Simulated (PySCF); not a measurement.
Calculation: B3LYP-D3(BJ)/def2-TZVP // B3LYP-D3(BJ)/def2-SVP (PySCF 2.14.0). All species are isolated molecules in the gas phase. One relaxed conformer stands for a flexible species; it need not be the lowest. B3LYP has the VWN-RPA correlation part, as in Gaussian. Excitations are Tamm–Dancoff values on a coarser integration grid. The basis has no diffuse functions, so Rydberg states are missing or too high.

Reference species (SMILES): `[SiH3][C@](C)(CC)C(F)(F)F` (C–C–C–Si torsion 56°) (neutral, multiplicity 1).

```yaml
T1 excitation (TDA): 7.45 eV
brightest of the four lowest singlets (TDA): 8.64 eV
```

Changed species: `CC[C@@H]([SiH3])CC(F)(F)F` (C–C–C–Si torsion -63°, Si–C–C–C torsion -64°).

### Question
Give the shifts of the T1 excitation (TDA) and brightest of the four lowest singlets (TDA).

### Answer
the T1 excitation (TDA) drops by 0.08 eV, to 7.37 eV; the brightest of the four lowest singlets (TDA) drops by 0.47 eV, to 8.17 eV.
